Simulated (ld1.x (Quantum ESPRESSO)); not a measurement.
**Building the TM semilocal potential for fermium (Fm) (PBE, scalar-relativistic).**

ld1.x (Quantum ESPRESSO) 7.5 input, shortened:

```
&input
   title='Fm', zed=100., rel=1, dft='PBE', iswitch=3,
   config='[Rn] 5f12 6d0 7s0 7p0'
 /
 &inputp
   pseudotype=1, tm=.true., lloc=3,
   nlcc=.false.
 /
4
6S  1  0   2.00   0.00  1.95  1.95  0.0
6P  2  1   6.00   0.00  2.40  2.40  0.0
6D  3  2   0.00   0.00  3.05  3.05  0.0
5F  4  3  12.00   0.00  1.45  1.45  0.0
 &test
   configts(1)='5f12 6s2 6p6 6d0 7s0 7p0'
 /
```

All-electron outer shells of the reference configuration (PBE, scalar-relativistic, ld1.x):

```
shell  level (eV)  outermost node (bohr)  outermost maximum (bohr)
   5p     -296.77                   0.36                      0.61
   5d     -151.19                   0.37                      0.68
   6s      -74.89                   0.66                      1.14
   6p      -39.63                   0.76                      1.39
   5f      -19.69                   0.37                      0.82
   7s      -15.77                   1.49                      2.88
   6d      -13.02                   0.91                      2.11
   7p      -10.02                   1.92                      3.84
```

(1) Estimate the cutoffs (Ry, on a coarse ladder) from which the occupation-weighted sum of valence levels, in a spherical-Bessel basis at the reference potential, stays within 10 and 1 mRy of its value at 400 Ry.

(2) Which valence shell sets the plane-wave cutoff?

Results:

(1) 160 Ry and 230 Ry.

(2) 5f: its level needs 160 Ry to come within 1 mRy, against 50 Ry for 6s.

Its largest configuration-test error is +2273 meV (5f12 6s2 6p6 6d0 7s2 7p0), which is poor. 2 of 7 tests not solved or not reliable. Not counted: 5f12 6s2 6p6 6d0 7s0 7p1 (solver errors, printed error -2.0 eV).

Timing: the run behind this took 3.6 s on one thread (processor not recorded).
